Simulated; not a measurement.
A set of 12 reactions (hydrogenolysis), with CCSD(T)/CBS values in kJ/mol:

```json
{"reaction": "`C[SiH2][SiH]1[CH2][AlH]1` + H₂ → `[SiH3][SiH]1[CH2][AlH]1` + CH₄", "ΔE": "-28.2"}
{"reaction": "`BB[SiH2]F` + H₂ → `BB[SiH3]` + H–F", "ΔE": "105.6"}
{"reaction": "`C=C[Te][SiH2]C` + H₂ → `C[SiH2][TeH]` + `C=C`", "ΔE": "-49.1"}
{"reaction": "`N=CN=CN` + H₂ → `C=NC=N` + NH₃", "ΔE": "-12.6"}
{"reaction": "`C[B]([GeH3])[AlH][F]` + H₂ → `C[BH][GeH3]` + `[F][AlH2]`", "ΔE": "-42.1"}
{"reaction": "`B/C=[CH]\\[GaH][SiH3]` + H₂ → `BC=C` + `[SiH3][GaH2]`", "ΔE": "-9.2"}
{"reaction": "`C=C(F)C(=N)O` + H₂ → `N=CO` + `C=CF`", "ΔE": "-42.4"}
{"reaction": "`N[SiH2]O[SiH2][SiH3]` + H₂ → `N[SiH2]O[SiH3]` + SiH₄", "ΔE": "-21.8"}
{"reaction": "`[BH2][Al]([CH3])[CH2]C` + H₂ → `[BH2][AlH][CH3]` + `CC`", "ΔE": "-33.9"}
{"reaction": "`FC(F)=C(F)C(F)(F)F` + H₂ → `F/C=C(\\F)C(F)(F)F` + H–F", "ΔE": "-114.5"}
{"reaction": "`C=C[Si](O)(Cl)O[SiH3]` + H₂ → `C=C[SiH](O)Cl` + `O[SiH3]`", "ΔE": "119.1"}
{"reaction": "`[SiH3][GeH2][B](Cl)Cl` + H₂ → `ClBCl` + `[SiH3][GeH3]`", "ΔE": "-17.4"}
```

Gas-phase electronic energies from the program, PBE0-D4/def2-TZVP geometries. CCSD(T)/CBS is the MP2 limit (def2-TZVPP, def2-QZVPP) plus CCSD(T) − MP2 in def2-TZVPP, frozen cores. This one scheme is used for every species. Double bonds are as drawn, so ΔE can hold a change between cis and trans. DFT in def2-TZVPP. B3LYP here is the variant with VWN-RPA as its local correlation; programs differ in this. Elements past krypton have def2 core potentials. For Ga, Ge, Te outer-core shells are correlated without core-valence functions, which leaves a few kJ/mol of doubt a bond. Scalar relativity is left out up to krypton. One conformer a species, not always the lowest.

Question: Give the mean, mean absolute and largest difference (level minus CCSD(T)/CBS, kJ/mol) for: PBE-D4, r2SCAN-D4, PBE0-D4, B3LYP-D4, ωB97X-V, B2PLYP, PBE, r2SCAN, PBE0, B3LYP, HF/def2-TZVPP, MP2/def2-TZVPP, MP2/def2-QZVPP, HF/CBS(def2). (An estimate is asked.)

Answer: The calculation gave: 
```
         level   mean  mean absolute  largest
        PBE-D4    7.4           10.0     26.9
     r2SCAN-D4    6.7            7.1     26.1
       PBE0-D4    2.4            6.8     20.6
      B3LYP-D4    1.6            5.7     16.6
       ωB97X-V   -0.8            6.8     19.2
        B2PLYP   -4.7            8.8    -12.9
           PBE    0.7            9.3     23.3
        r2SCAN    4.8            7.0     25.3
          PBE0   -3.7            9.3    -17.6
         B3LYP   -9.1           13.9    -24.0
 HF/def2-TZVPP  -24.4           25.7    -48.2
MP2/def2-TZVPP    3.3            4.6      9.5
MP2/def2-QZVPP    4.2            5.2     11.0
  HF/CBS(def2)  -24.6           26.1    -49.6
```

The largest T1 diagnostic in the set is 0.015, for `N=CN=CN` (customary mark 0.02).

CCSD(T)/CBS is a level of theory with its own doubt, and the functionals carry their triple-zeta basis error, so these figures describe this set and don't rank the functionals.

Wall-clock times of runs on species here (2 to 15 atoms): PBE-D4/def2-TZVPP single point (36 runs), 0.1 to 6 s each on 2 to 8 threads, plus one NVIDIA H100 GPU for 6 of the runs; B3LYP-D4/def2-TZVPP single point (36 runs), 0.1 to 11 s each on 2 to 8 threads, plus one NVIDIA H100 GPU for 6 of the runs; wB97X-V/def2-TZVPP single point (36 runs), 0.15 to 14 s each on 2 to 8 threads, plus one NVIDIA H100 GPU for 6 of the runs; CCSD(T)/def2-QZVPP single point (10 runs), 0.15 s to 9.2 min each on 2 to 4 threads, plus one NVIDIA H100 GPU for 2 of the runs; MP2/def2-QZVPP single point (26 runs), 3.6 to 63 s each on 2 to 8 threads, plus one NVIDIA H100 GPU for 6 of the runs; PBE0-D4/def2-TZVP vibrational analysis (29 runs), 0.15 s to 4.2 min each on 2 to 8 threads, plus one NVIDIA H100 GPU for 2 of the runs. They ran on various AMD EPYC, Arm Neoverse and Intel Xeon processors (where recorded). Some hosts and some GPUs were shared with other jobs. The program was a development build.
